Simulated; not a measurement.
Species: S2+. Configuration: [Ne] 3s2 3p2 (the NIST ground configuration). Method: Dirac Kohn-Sham, LDA (Slater exchange, VWN5 correlation), spin-unpolarised, spherical densities, point nucleus; open shells fill j = l - 1/2 first; computed with a radial shooting solver on a logarithmic mesh with Libxc functionals.

Normalised radial functions P(r) = r R(r) (large component), r in bohr:

| r | 1s1/2 | 3p3/2 |
|---|---|---|
| 0.008171 | 0.9019 | 0.0026 |
| 0.01039 | 1.1049 | 0.0042 |
| 0.01321 | 1.3408 | 0.0066 |
| 0.01679 | 1.6073 | 0.0103 |
| 0.02134 | 1.8974 | 0.0160 |
| 0.02713 | 2.1966 | 0.0247 |
| 0.03449 | 2.4813 | 0.0377 |
| 0.04384 | 2.7168 | 0.0566 |
| 0.05574 | 2.8600 | 0.0835 |
| 0.07085 | 2.8651 | 0.1201 |
| 0.09007 | 2.6965 | 0.1677 |
| 0.1145 | 2.3460 | 0.2256 |
| 0.1444 | 1.8671 | 0.2870 |
| 0.1836 | 1.3058 | 0.3468 |
| 0.2334 | 0.7825 | 0.3861 |
| 0.2967 | 0.3862 | 0.3829 |
| 0.3771 | 0.1494 | 0.3143 |
| 0.4794 | 0.0426 | 0.1654 |
| 0.6095 | 0.0083 | -0.0601 |
| 0.7748 | 0.0010 | -0.3312 |
| 0.985 | 0.0001 | -0.5903 |
| 1.252 | 0.0000 | -0.7663 |
| 1.592 | 0.0000 | -0.8018 |
| 2.024 | 0.0000 | -0.6874 |
| 2.572 | 0.0000 | -0.4761 |
| 3.27 | 0.0000 | -0.2575 |
| 4.157 | 0.0000 | -0.1033 |
| 5.285 | 0.0000 | -0.0287 |

1s1/2: eigenvalue -2423.4 eV, 0 radial nodes, <r> = 0.0971 bohr, 90 % of the charge inside 0.174 bohr. 3p3/2 (empty): eigenvalue -28.012 eV, 1 radial node at r = 0.575 bohr, <r> = 1.77 bohr, 90 % of the charge inside 2.69 bohr.

Run time: the run behind this needed 0.04 s on one thread (processor not recorded).
